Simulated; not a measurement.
Spin polarisation of the 6d2 shell in Rf. Start: [Rn] 5f14 6d(up 1, down 1) 7s2; electrons of 6d are moved from spin down to spin up, other shells keep equal spins. All-electron calculation, non-relativistic Kohn-Sham, TPSS, spin-polarised, spherical densities, point nucleus; meta-GGA in the generalised Kohn-Sham scheme. Program: a radial shooting solver on a logarithmic mesh with Libxc functionals. Estimate the energy gained and the exchange splitting at a moment of 2 Bohr magnetons.

Answer. At moment 2 the spin-polarisation energy is -0.585 eV and the 6d exchange splitting 1.175 eV, that is 0.587 eV per Bohr magneton; E = -I m^2/4 would give I = 0.585 eV.

Two timed runs behind this took 0.3 s of wall time each, on one thread (processor not recorded).
